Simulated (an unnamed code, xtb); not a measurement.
## Two structures of CHAlSeSn

We compare I, a singlet given by its coordinates, with II, a singlet given by its coordinates. Both are isolated molecules in the gas phase, relaxed with BLYP-D3(BJ)/def2-SVP.

I (Å):

```
atom    x (Å)    y (Å)    z (Å)
   C  -0.0293   1.6407   1.6146
  Al   1.1497   0.6349   2.9137
  Se  -0.0876  -0.3342   0.7290
  Sn   0.4957   1.9212  -0.5123
   H  -1.0464   1.9957   1.8829
```

Close contacts (Å): C1–Al2 2.02, C1–Se3 2.17, C1–Sn4 2.21, Al2–Se3 2.69, Se3–Sn4 2.64, C1–H5 1.11.

II (Å):

```xyz
5

C     0.8457    0.6787    1.1136
Al   -0.8460    1.5537    1.1584
Se   -2.6785    2.6578    1.4994
Sn    2.1293    0.8726    2.6880
H     1.0917    0.0763    0.2149
```

Close contacts (Å): C1–Al2 1.91, C1–Sn4 2.04, Al2–Se3 2.17, C1–H5 1.11.

Question: Estimate E(II) − E(I) at the level CCSD(T)/def2-SVP + ΔMP2/def2-TZVPP.

Answer: Calculated at CCSD(T)/def2-SVP + ΔMP2/def2-TZVPP: E(II) − E(I) = −0.064 eV, so structure II lies lower.

How the difference moves with the method:

```csv
level,geometry,E(II) − E(I) (eV),departure from the last row (eV),"job, with rough time for the two"
BLYP-D3(BJ)/def2-SVP,BLYP-D3(BJ)/def2-SVP,−0.052,+0.012,"optimisation, 48 s"
HF/def2-SVP,BLYP-D3(BJ)/def2-SVP,−0.402,−0.338,part of the CCSD(T) run
MP2/def2-SVP,BLYP-D3(BJ)/def2-SVP,−0.320,−0.256,part of the CCSD(T) run
CCSD(T)/def2-SVP,BLYP-D3(BJ)/def2-SVP,−0.224,−0.160,single point
CCSD(T)/def2-SVP + ΔMP2/def2-TZVPP,BLYP-D3(BJ)/def2-SVP,−0.064,,"single point, 61 s"
```

None of the levels shown reverses the order. The largest departure from CCSD(T)/def2-SVP + ΔMP2/def2-TZVPP is that of HF/def2-SVP, 0.338 eV. Levels run at GFN2-xTB geometries aren't shown. The last row adds to CCSD(T) the change of the MP2 difference between the two basis sets, here +0.160 eV, a large step that makes the value less sure.

With harmonic frequencies from BLYP-D3(BJ)/def2-SVP (ideal gas, rigid rotor, one conformer each, 298.15 K, 1 atm): on the last row, ΔE + ΔZPE = −0.078 eV. A mode under 50 cm⁻¹ makes harmonic enthalpies and free energies unreliable, so none is given.

The correlated steps freeze 19 core orbitals; the filled d shell of Se and Sn is correlated, in a basis made for valence electrons. Atoms past krypton carry core potentials in the def2 sets and no spin–orbit term is included. Codes used: unnamed code; the last row on 1 thread of Arm Neoverse V1 on a shared host.

Timing: 14 timed runs behind this (inputs of 5 atoms), on one thread of Arm Neoverse V1. The machines were shared, and the unnamed code was a development build.
